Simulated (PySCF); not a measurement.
**Telling isomers of C$_{5}$H$_{7}$N$_{3}$ apart by NMR**

Rapidly exchanging positions averaged, isolated molecule, one computed conformer, non-relativistic. Structure optimised with GFN2-xTB; NMR shieldings at PBE0/pcSseg-1/GIAO; J couplings at B3LYP/pcJ-1 (spin–dipole term left out of most H,H and C,H couplings); PySCF 2.14.

Shifts are taken against calculated references (same method and geometry level): 1H (31.72 ppm), 13C (186.93 ppm) against TMS. Multiplet labels drop J under 1 Hz and among equivalent protons, and merge close values. Unscaled 3J(H,H) run several per cent high. Shifts are as computed. Against solution values, carbons near 30 ppm lie about +3 ppm off and those near 130 ppm about +5 ppm. Of 1211 compounds with measured shifts, 218 miss one by over three times the rms of a fit or turn the order of signals round; such compounds aren't used in these exercises.

(1) Tabulate the signals of `CCc1cnnnc1`, `c1cnn(C2CC2)n1` and their relative energies.

(2) What is the quickest way to tell CCc1cnnnc1 from c1cnn(C2CC2)n1?

Answers

(1) 
```json
{"SMILES": "CCc1cnnnc1", "carbon types": "1×C 2×CH 1×CH2 1×CH3", "δC": "153.9, 140.7, 28.8, 21.5", "δH": "9.17 (s, 2H), 2.51 (q, 2H), 1.25 (t, 3H)", "E rel. (kcal/mol)": "8.5"}
{"SMILES": "c1cnn(C2CC2)n1", "carbon types": "3×CH 2×CH2", "δC": "137.5, 36.1, 10.8", "δH": "7.57 (s, 2H), 4.12 (tt, 1H), 1.47 (m, 2H), 0.99 (m, 2H)", "E rel. (kcal/mol)": "0.0"}
```

Energies are electronic energies at PBE0/pcSseg-1 on these geometries, without zero-point or thermal terms, each for the one conformer computed, which needn't be the lowest.

(2) Count the carbon signals: 4 against 3. The first has a substituted aromatic carbon (C) at 140.7 ppm, the second a three-membered-ring carbon (CH) at 36.1 ppm. Their most deshielded carbons lie at 153.9 and 137.5 ppm. In the proton spectra the most deshielded non-exchanging signals are 9.17 (s, 2H) and 7.57 (s, 2H).

Wall-clock times with 15 atoms in the input: PBE0/pcSseg-1 NMR shielding (2 runs), 20 to 21 s each on one thread of Arm Neoverse V1; B3LYP/pcJ-1 indirect spin-spin coupling (2 runs), 2.6 to 3.2 min each on one thread (processor not recorded). The times give a sense of scale, and aren't a controlled comparison. Some hosts were shared with other jobs, which can slow a run.
